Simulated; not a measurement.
Reactions of C₂H₇Al, SMILES `[CH3][AlH][CH3]`.

Isolated molecules relaxed with PBE0-D4/def2-TZVP; ΔE leaves out vibrations. CCSD(T)/CBS is the MP2 limit (def2-TZVPP, def2-QZVPP) plus CCSD(T) − MP2 in def2-TZVPP, frozen cores. This one scheme is used for every species, atoms too. DFT in def2-TZVPP. No spin–orbit coupling; open shells (•) take unrestricted orbitals. Spin–orbit coupling would lower the free atoms: a little for Al, C. def2 core potentials past Kr. Bonds to Br, In are less sure, by a few kJ/mol each and by 10 to 20 or more in all where they break to atoms, as the def2 sets lack core-valence functions. Scalar relativity is left out up to krypton. One conformer a species, not always the lowest.

```
                                                                           reaction  ωB97M-V (kJ/mol)  MP2/CBS(def2) (kJ/mol)  B2PLYP (kJ/mol)  CCSD(T)/CBS(def2) (kJ/mol)
                            `[CH3][AlH][CH3]` + `N=CO` → `[CH3][AlH][C](=N)O` + CH₄                -6                      -8               -7                          -8
                 `[CH3][AlH][CH3]` + `CB[SiH2]Cl` → `CB(C)[SiH2]Cl` + `[CH3][AlH2]`               -12                     -11               -9                         -11
`[CH3][AlH][CH3]` + `[NH2][In]([NH2])[OH]` → `C[O][In]([NH2])[NH2]` + `[CH3][AlH2]`               106                     115              104                         107
         `[CH3][AlH][CH3]` + `O[SiH2]S[SiH2]F` → `CO[SiH2]S[SiH2]F` + `[CH3][AlH2]`               101                     111              102                         104
                                        `[CH3][AlH][CH3]` → `[CH2][AlH][CH3]`• + H•               438                     438              429                         438
                                   `[CH3][AlH][CH3]` + HBr → `[CH3][AlH][Br]` + CH₄              -180                    -188             -183                        -183
                                  `[CH3][AlH][CH3]` + `BO` → `B[O][AlH][CH3]` + CH₄              -149                    -154             -157                        -152
                            `[CH3][AlH][CH3]` + `[CH3]`• → `[CH2][AlH][CH3]`• + CH₄               -34                     -31              -35                         -34
                                              `[CH3][AlH][CH3]` → Al• + 2 C• + 7 H•              3456                    3455             3414                        3449
                                `[CH3][AlH][CH3]` + `C#C` → `C#[C][AlH][CH3]` + CH₄               -72                     -77              -78                         -75
```

Largest T1 diagnostic: 0.018, for Al•.

Wall-clock times of runs on species here (2 to 13 atoms): PBE0-D4/def2-TZVPP single point (19 runs), 0.25 to 11 s each on 2 to 4 threads, plus one NVIDIA H100 GPU for one of the runs; CCSD(T)/def2-TZVPP single point (19 runs), 0.55 s to 7.2 min each on 2 to 4 threads, plus one NVIDIA H100 GPU for 3 of the runs; PBE0-D4/def2-TZVP relaxation (19 runs), 0.85 s to 1.9 min each on 2 to 4 threads, plus one NVIDIA H100 GPU for one of the runs; PBE0-D4/def2-TZVP vibrational analysis (16 runs), 1.7 s to 7.2 min each on 2 to 4 threads. They ran on various AMD EPYC, Arm Neoverse and Intel Xeon processors (where recorded). Some hosts and some GPUs were shared, so the times are rough. The program was a development build.
